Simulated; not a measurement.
The numbers below are computed, except where a source is named.
Correlation energies from several functionals, in hartree. Species: Gd3+ [Xe] 4f7; La6+ [Kr] 4d10 5s2 5p3; Am [Rn] 5f7 7s2; Lr2+ [Rn] 5f14 7s1. Code: a radial shooting solver on a logarithmic mesh with Libxc functionals. Model: non-relativistic Kohn-Sham, exchange-only LDA, spin-polarised, spherical densities, point nucleus. Every spin shell is full or empty, so the densities are truly spherical. Functionals are evaluated on that one density, not self-consistently.

functional     Gd3+     La6+       Am     Lr2+
PW92        -6.1702  -5.1503  -10.013  -11.004
Wigner      -3.2265  -2.6958  -5.0412  -5.4787
PBEsol      -3.9601  -3.2215  -6.6621  -7.3744
LYP         -3.2245  -2.6767  -5.1559  -5.6491
PW91        -3.7928  -3.0876  -6.3918  -7.0890
SCAN        -3.5448  -2.8484  -6.0401  -6.6982
r2SCAN      -3.5617  -2.8662  -6.0520  -6.7014
B95         -4.3595  -3.5483  -7.4526  -8.3078

Run times: 4 timed runs behind this took 0.3 to 0.51 s of wall time each, on one thread (processor not recorded).
